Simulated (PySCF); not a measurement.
C₃H₅F₃OSi.
InChI=1S/C3H5F3OSi/c1-2(7-8)3(4,5)6/h1H2,8H3

A linear-response calculation (PySCF, def2-SVPD basis, gas phase, vertical, core orbitals frozen in the response) gave these numbers; the functional is withheld.

Orbital energies (eV): HOMO-3 -12.17, HOMO-2 -11.38, HOMO-1 -10.71, HOMO -9.05, LUMO 0.56, LUMO+1 0.87, LUMO+2 1.21.

```tsv
state	E (eV)	f	main configurations (H = HOMO, L = LUMO)
S1	6.76	0.394	H→L (94%)
S2	6.91	0.0096	H→L+1 (91%)
S3	7.63	0.012	H-1→L (79%), H-3→L (16%)
S4	7.67	0.037	H→L+2 (56%), H→L+3 (25%)
S5	7.98	0.012	H-1→L+1 (85%)
S6	8.13	0.0045	H→L+3 (65%), H→L+2 (27%)
```

Triplets (Tamm–Dancoff): T1 4.06 eV, H→L (88%); T2 6.68 eV, H→L+1 (86%); T3 7.34 eV, H-1→L (75%), H-3→L (18%); T4 7.47 eV, H-1→L+1 (39%), H→L+2 (29%), H→L+3 (15%).

Vertical ionisation energy by ΔSCF with the same functional: 9.89 eV. Mean static polarisability: 70.0 au.

Question: Which of these was used?
A. PBE
B. HF
C. CAM-B3LYP
D. B3LYP

Answer: C. CAM-B3LYP is range-separated, 19% exact exchange at short range and 65% at long range (ω = 0.33 bohr⁻¹). In this run −ε(HOMO) = 9.05 eV differs from the ΔSCF value by -0.84 eV, and S1 differs from the orbital gap of 9.61 eV by -2.84 eV. The ratio −ε(HOMO)/IP is 0.92. Small neutral molecules mostly give 0.85 to 0.93 with CAM-B3LYP, 0.5 to 0.7 with PBE, 0.67 to 0.83 with B3LYP; with Hartree–Fock the ratio is 1 or more (Koopmans' value less the relaxation energy is the ΔSCF value).

Computed with TDDFT CAM-B3LYP/def2-SVPD, vertical, gas phase, core orbitals frozen in the response in PySCF 2.14.0, density-fitted response routines. Isolated species at its PBE0-D3(BJ)/def2-SVP geometry (one conformer only).

Shape of the structure used: `[CH2:1]=[C:2]([O:3][SiH3:4])[C:5]([F:6])([F:7])[F:8]`: C1–C2–O3–Si4 139°, C1–C2–C5–F6 -4°.

The TDDFT CAM-B3LYP/def2-SVPD run behind this (13 atoms in its input) took 90 s (wall time) on one thread of Arm Neoverse V1, with a peak memory of 1.1 GiB. The host was shared with other jobs, which can slow a run.
